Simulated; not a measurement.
Gas-phase electronic energies from the program, PBE0-D4/def2-TZVP geometries. CCSD(T)/CBS adds triple-zeta CCSD(T) − MP2 to the extrapolated MP2 energy (def2 sets, frozen cores). Functionals use def2-TZVPP. For As outer-core shells are correlated without core-valence functions, which leaves a few kJ/mol of doubt a bond. Scalar relativity is left out up to krypton. Each species was taken in one conformer, which may not be the lowest.

Consider the redistribution: `B[AsH]C[SiH3]` + `[SiH3][SiH2]CS` → `B[SiH2]CS` + `[SiH3]C[AsH][SiH3]`.

Q: Is it downhill or uphill in electronic energy at CCSD(T)/CBS, and by how much? (Estimate.)

A: The calculation gave: Uphill: ΔE = +0.28 eV.

Q: What do these levels give: PBE, PBE0, CCSD(T)/def2-TZVPP, MP2/def2-QZVPP, HF/CBS(def2), MP2/CBS(def2)? (An estimate is asked.)

A: Computed: PBE 0.32, PBE0 0.29, CCSD(T)/def2-TZVPP 0.28, MP2/def2-QZVPP 0.28, HF/CBS(def2) 0.13, MP2/CBS(def2) 0.28 eV.

Largest T1 diagnostic among the species: 0.014.

In def2-TZVPP, CCSD(T) changes the Hartree–Fock value by +0.15 eV (the triples alone add +0.03 eV) and MP2 changes it by +0.15 eV.

Wall times of runs on species here (11 to 13 atoms): PBE0-D4/def2-TZVPP single point (4 runs), 2 to 6 s each; CCSD(T)/def2-TZVPP single point (4 runs), 53 s to 10 min each. They ran on 2 to 4 threads of various Arm Neoverse and Intel Xeon processors. The hosts were shared, and the program was a development build.
